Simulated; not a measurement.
The numbers below are computed, except where a source is named.
Valence configurations of Es3+ (all share [Rn]). Level of theory: scalar-relativistic Kohn-Sham, PBE, spin-polarised, spherical densities, point nucleus; open shells are filled with parallel spins first (spin-orbit coupling, left out, can overturn this in heavy ions) (a radial shooting solver on a logarithmic mesh with Libxc functionals). Energies are relative to 5f10; eigenvalues in eV for spin up.

valence          E (eV)  moment (Bohr magnetons)    e(5f)    e(6d)    e(7p)    e(7s)
5f10              0.000                        4  -34.935        -        -        -
5f9 7p1          17.721                        6  -43.492        -  -19.977        -
5f9.5 6d0.5       4.659                        5  -37.431  -24.787        -        -
5f9.5 7s0.5       4.495                        5  -38.398        -        -  -25.688
5f9 6d0.5 7s0.5   9.869                        6  -40.952  -26.414        -  -26.313
5f9 6d1           9.849                        6  -39.956  -25.759        -        -
5f9 7s1           9.949                        6  -41.954        -        -  -26.863
5f8 7s2          25.237                        6  -49.337        -        -  -28.463
5f8 6d2          21.911                        8  -45.084  -27.626        -        -
5f7.5 7s0.5 7p2  50.155                        9  -56.051        -  -22.911  -31.720

NIST lists [Rn] 5f10 as the ground configuration; this level of theory agrees among the configurations tried. The energies are those of spherical high-spin densities, not of single terms.

Run times: 10 timed runs behind this took 0.41 to 0.44 s of wall time each (median 0.42 s), on one thread (processor not recorded).
